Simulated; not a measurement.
`C[BH][GaH2]` + `C[SiH2]S[SiH3]` → `C[SiH2]S[SiH2][GaH2]` + `BC`  (formal exchange of groups at a Ga–B bond)

Isolated molecules relaxed with PBE0-D4/def2-TZVP; ΔE leaves out vibrations. CCSD(T)/CBS adds triple-zeta CCSD(T) − MP2 to the extrapolated MP2 energy (def2 sets, frozen cores). This one scheme is used for every species. Functionals use def2-TZVPP. HSE06 is defined as in plane-wave codes. For Ga outer-core shells are correlated without core-valence functions, which leaves a few kJ/mol of doubt a bond. Scalar relativity is left out up to krypton. One conformer a species, not always the lowest.

```
             level  ΔE (kJ/mol)
           BLYP-D4        -37.0
           PBE0-D4        -38.7
          BHLYP-D4        -39.6
               PBE        -29.3
             HSE06        -30.8
  CCSD(T)/def2-SVP        -30.7
CCSD(T)/def2-TZVPP        -34.7
    MP2/def2-QZVPP        -37.1
```

**Question.** What does CCSD(T)/CBS give? (Best estimate.)

**Answer.** The calculation gave: -35.3 kJ/mol. The listed levels differ from it by -1.7, -3.4, -4.3, 6.0, 4.5, 4.6, 0.6, -1.8 kJ/mol.

Largest T1 diagnostic among the species: 0.013.

The D4 term adds −14.3 kJ/mol with B3LYP and −7.9 kJ/mol with PBE0; it sums over pairs of atoms, weighted by their polarisabilities, and B3LYP, whose exchange is more repulsive, gets the larger term. At CCSD(T), def2-SVP lies +4.6 kJ/mol from the extrapolated value and def2-TZVPP +0.6 kJ/mol.

B3LYP here is the variant with VWN-RPA as its local correlation; programs differ in this.

CCSD(T)/CBS has its own doubt, a few kJ/mol and more with outer-core shells, so smaller differences from it don't rank the levels.

Wall-clock times of runs on species here (7 to 14 atoms): PBE0-D4/def2-TZVPP single point (4 runs), 1.2 to 6.5 s each on 2 to 4 threads, plus one NVIDIA H100 GPU for one of the runs; PBE0-D4/def2-TZVP vibrational analysis (4 runs), 38 s to 2.5 min each on 2 to 4 threads, plus one NVIDIA H100 GPU for one of the runs. They ran on AMD EPYC 7R13 or AMD EPYC 9R45 (where recorded). Some hosts and some GPUs were shared, so the times are rough. The program was a development build.
